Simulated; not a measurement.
Molecular dynamics of C3H11Al

input.yaml

```yaml
crystal:
  periodic: [false, false, false]
  atoms:
    - { symbol: Al, position_ang: [-0.017722, -0.442141, -0.091393] }
    - { symbol: C, position_ang: [-0.066096, -0.017412, 2.053712] }
    - { symbol: H, position_ang: [-0.992987, -0.202892, 2.620671] }
    - { symbol: H, position_ang: [0.804161, -0.222606, 2.698865] }
    - { symbol: H, position_ang: [-0.040582, 1.069461, 1.837934] }
    - { symbol: C, position_ang: [1.77394, -0.017811, -0.793413] }
    - { symbol: H, position_ang: [1.932973, -0.426617, -1.806594] }
    - { symbol: H, position_ang: [1.932153, 1.0741, -0.85935] }
    - { symbol: H, position_ang: [2.570098, -0.425026, -0.146127] }
    - { symbol: C, position_ang: [-1.799482, -0.082969, -0.852376] }
    - { symbol: H, position_ang: [-2.601577, -0.510976, -0.226223] }
    - { symbol: H, position_ang: [-1.991146, 1.00256, -0.933255] }
    - { symbol: H, position_ang: [-1.91292, -0.505101, -1.866221] }
    - { symbol: H, position_ang: [0.004668, -2.090022, 0.582081] }
    - { symbol: H, position_ang: [-0.023679, -1.346348, 1.33589] }
basis:
  gaussian: { orbitals: "6-31G*" }
hamiltonian:
  xc: blyp
  dispersion: d4
md:
  timestep: 0.5
  n_steps: 200
  ensemble: nve
  temperature: 100.0
  initial_velocities: maxwell_boltzmann
  seed: 2114
```

Run as:

```bash
$ dft run input.yaml --threads 2 --pin off --max-ram 3072MiB --backend cpu --events-out ev --progress --plain --runs-dir out
```

It starts at the highest image of a converged band. Of that band: A structure lower than the first end lies on the path between it and the top, so the climb from that side starts below the end, which may itself be a saddle point or a shallow side well. Neighbouring images differ by up to 1.3 eV, so the band resolves the path poorly. A vibrational analysis at the climbing image gives one clearly imaginary mode, 1275i cm⁻¹: a first-order saddle point.

Output, in part (step lines, the closing report, with atoms numbered from 0):

```
md step     0: t =     0.00 fs  T =   100.0 K  F+E_penalty+E_count = -9883.51934865 eV  E_kin = 0.168038 eV  conserved = -9883.35131065 eV  (27 SCF iters)
md step     1: t =     0.50 fs  T =    98.5 K  F+E_penalty+E_count = -9883.51686910 eV  E_kin = 0.165582 eV  conserved = -9883.35128737 eV  (30 SCF iters)
md step     2: t =     1.00 fs  T =    94.5 K  F+E_penalty+E_count = -9883.51004804 eV  E_kin = 0.158840 eV  conserved = -9883.35120803 eV  (30 SCF iters)
md step     3: t =     1.50 fs  T =    88.7 K  F+E_penalty+E_count = -9883.50015890 eV  E_kin = 0.149065 eV  conserved = -9883.35109412 eV  (30 SCF iters)
md step     4: t =     2.00 fs  T =    82.1 K  F+E_penalty+E_count = -9883.48901240 eV  E_kin = 0.138036 eV  conserved = -9883.35097679 eV  (30 SCF iters)
md step     5: t =     2.50 fs  T =    75.9 K  F+E_penalty+E_count = -9883.47846793 eV  E_kin = 0.127581 eV  conserved = -9883.35088695 eV  (30 SCF iters)
md step     6: t =     3.00 fs  T =    70.9 K  F+E_penalty+E_count = -9883.46995034 eV  E_kin = 0.119106 eV  conserved = -9883.35084442 eV  (29 SCF iters)
md step     7: t =     3.50 fs  T =    67.4 K  F+E_penalty+E_count = -9883.46413864 eV  E_kin = 0.113287 eV  conserved = -9883.35085193 eV  (29 SCF iters)
[... lines left out ...]
Total energy: -9884.53240373 eV, -363.2498658603 hartree
Atom 0 at    -0.026644    -1.028285    -1.036668 Å, force    -0.278906    -1.039569    -0.018286 eV/Å
Atom 1 at     0.029516     0.553768     3.719191 Å, force     1.002053    -1.209160     2.088581 eV/Å
Atom 2 at    -1.005138     0.701295     3.454608 Å, force    -0.715348     0.461611     0.039030 eV/Å
Atom 3 at     0.689429     1.324663     3.290561 Å, force    -0.093576    -0.122279     0.029908 eV/Å
Atom 4 at     0.283685    -0.468133     3.341225 Å, force     0.213607     0.539190     0.049084 eV/Å
Atom 5 at     1.507625     0.137828    -0.745629 Å, force     0.254036     0.215871    -0.319487 eV/Å
Atom 6 at     1.860942     0.504398    -1.735329 Å, force    -0.124431     0.117726     0.110733 eV/Å
Atom 7 at     1.000312     0.982965    -0.239643 Å, force     0.476465     0.150900    -0.004687 eV/Å
Atom 8 at     2.427377    -0.137404    -0.208527 Å, force    -0.156562    -0.167451     0.183553 eV/Å
Atom 9 at    -1.614812     0.116734    -0.919844 Å, force    -0.080715     0.130154     0.289105 eV/Å
Atom 10 at    -2.638066    -0.252579    -0.724009 Å, force     0.208892    -0.084602    -0.142977 eV/Å
Atom 11 at    -1.325072     0.781001    -0.082464 Å, force    -0.252376     0.074611     0.132393 eV/Å
Atom 12 at    -1.639635     0.797553    -1.784026 Å, force    -0.153133     0.066130    -0.252398 eV/Å
Atom 13 at    -0.075364    -2.664626    -1.285255 Å, force     0.107768     0.543681     0.056019 eV/Å
Atom 14 at     0.175083     0.496799     4.902341 Å, force    -0.407773     0.323187    -2.240572 eV/Å
Dipole moment:     0.033259     0.179226     0.005184 e Å
```

The steps, from the saved trajectory:

| time (fs) | T (K) | potential energy less start (eV) | conserved less start (meV/atom) |
| --- | --- | --- | --- |
| 0 | 100 | 0.000 | 0.00 |
| 3 | 71 | 0.049 | 0.03 |
| 6 | 65 | 0.059 | 0.02 |
| 9 | 103 | -0.005 | 0.05 |
| 12 | 252 | -0.255 | 0.01 |
| 15 | 305 | -0.345 | -0.04 |
| 18 | 530 | -0.727 | -0.22 |
| 21 | 534 | -0.730 | 0.03 |
| 24 | 644 | -0.914 | 0.00 |
| 27 | 702 | -1.014 | -0.09 |
| 30 | 702 | -1.015 | -0.15 |
| 33 | 594 | -0.830 | 0.04 |
| 36 | 667 | -0.953 | -0.05 |
| 39 | 620 | -0.873 | 0.12 |
| 42 | 797 | -1.174 | -0.16 |
| 45 | 727 | -1.052 | 0.05 |
| 48 | 850 | -1.263 | -0.14 |
| 51 | 764 | -1.114 | 0.12 |
| 54 | 851 | -1.263 | -0.09 |
| 57 | 737 | -1.069 | 0.05 |
| 60 | 796 | -1.173 | -0.17 |
| 63 | 761 | -1.113 | -0.09 |
| 66 | 733 | -1.064 | -0.02 |
| 69 | 684 | -0.981 | 0.00 |
| 72 | 655 | -0.933 | -0.02 |
| 75 | 646 | -0.919 | -0.11 |
| 78 | 569 | -0.787 | 0.00 |
| 81 | 612 | -0.862 | -0.07 |
| 84 | 570 | -0.789 | 0.06 |
| 87 | 651 | -0.927 | -0.06 |
| 90 | 655 | -0.933 | 0.00 |
| 93 | 720 | -1.044 | -0.11 |
| 96 | 702 | -1.012 | -0.04 |
| 99 | 714 | -1.032 | -0.05 |

All steps were run. The conserved energy stayed within 0.23 meV per atom of its start (net change -0.063 meV per atom), so the integration is sound. The kinetic energy rose, since the run started high on the potential surface and went downhill. It ends in pieces (C2H7Al + CH4), so much of that is their flight and rotation, not heat. A run of 0.1 ps of so small a system gives no equilibrium averages. The orbitals stay closed-shell, which can raise the energy where a bond breaks towards radicals; this wasn't checked here.

Between its relaxed ends the band would form Al1–H14, C2–H15 and break Al1–C2, H14–H15. These pairs go: Al1–H14 1.78 → 1.66 Å, C2–H15 1.51 → 1.19 Å, Al1–C2 2.19 → 5.01 Å, H14–H15 1.06 → 6.95 Å. In the last frame they stand as after the step (other bonds may differ from the relaxed reactants and products). Also parted: Al1–H15 1.69 → 6.14 Å. It ends as C2H7Al + CH4. Pairs count as bonded within 1.25 times the sum of covalent radii (0.12 Å more for H–H).

Last frame:

```xyz
15
Properties=species:S:1:pos:R:3
Al -0.027 -1.028 -1.037
C 0.029 0.554 3.719
H -1.005 0.701 3.455
H 0.689 1.325 3.291
H 0.284 -0.468 3.341
C 1.508 0.138 -0.746
H 1.861 0.504 -1.735
H 1.000 0.983 -0.240
H 2.427 -0.137 -0.208
C -1.615 0.117 -0.920
H -2.638 -0.253 -0.724
H -1.325 0.781 -0.083
H -1.640 0.798 -1.784
H -0.075 -2.665 -1.285
H 0.175 0.497 4.902
```

Time of the run: 9.7 min on 2 threads of Arm Neoverse N1 (shared host), peak memory 0.14 GiB.
